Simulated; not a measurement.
One start relaxed at several levels (unnamed code in def2-TZVP; PBE unrestricted, r2SCAN unrestricted, B3LYP (VWN5) unrestricted, PBE0 unrestricted): FeO, multiplicity 1.

```xyz
2

Fe     0.0093     0.0277    -0.8764
O     -0.0093    -0.0277     0.8764
```
Charge 0, spin multiplicity 1.

Bonds are judged by distance (1.2 times the sum of covalent radii, 1.32 for bridging hydrogen, 1.5 where pieces are held stiffly; atoms across a flat four-ring of two O, N, S or halogen bridges, and doubly bridged s-block atoms, are not joined).

The multiplicity alone is fixed; the levels may sit in different spatial states. CCSD(T) was run as well and is left out as doubtful (T1 = 0.120).

```json
[
 {"level": "PBE", "first stationary point": "minimum", "lowering from it (kcal/mol)": "0.0", "final structure": "same bonds", "point group": "C∞v", "Fe–O bonds (Å)": "1.580", "lowest mode (cm⁻¹)": "945", "rough cost (core-s, shared machine)": "200"},
 {"level": "r2SCAN", "first stationary point": "minimum", "lowering from it (kcal/mol)": "0.0", "final structure": "same bonds", "point group": "C∞v", "Fe–O bonds (Å)": "1.578", "lowest mode (cm⁻¹)": "966", "rough cost (core-s, shared machine)": "400"},
 {"level": "B3LYP (VWN5)", "first stationary point": "minimum", "lowering from it (kcal/mol)": "0.0", "final structure": "same bonds", "point group": "C∞v", "Fe–O bonds (Å)": "1.604", "lowest mode (cm⁻¹)": "911", "rough cost (core-s, shared machine)": "200"},
 {"level": "PBE0", "first stationary point": "minimum", "lowering from it (kcal/mol)": "0.0", "final structure": "same bonds", "point group": "C∞v", "Fe–O bonds (Å)": "(withheld)", "lowest mode (cm⁻¹)": "(withheld)", "rough cost (core-s, shared machine)": "200"}
]
```

**Question.** Estimate the withheld PBE0 entries.

**Answer.** 
- PBE0, Fe–O bonds (Å): 1.593
- PBE0, lowest mode (cm⁻¹): 933

PBE: At this level the state lies 27.6 kcal/mol above the end found at multiplicity 5.
PBE: With <S²> = 1.70, this M_S = 0 solution mixes singlet and higher spin states and is not a pure singlet.
r2SCAN: At this level the state lies 31.4 kcal/mol above the end found at multiplicity 5.
r2SCAN: With <S²> = 1.80, this M_S = 0 solution mixes singlet and higher spin states and is not a pure singlet.
B3LYP (VWN5): At this level the state lies 32.5 kcal/mol above the end found at multiplicity 5.
B3LYP (VWN5), PBE0: With <S²> = 2.03, this M_S = 0 solution mixes singlet and higher spin states and is not a pure singlet.
PBE0: At this level the state lies 35.8 kcal/mol above the end found at multiplicity 5.
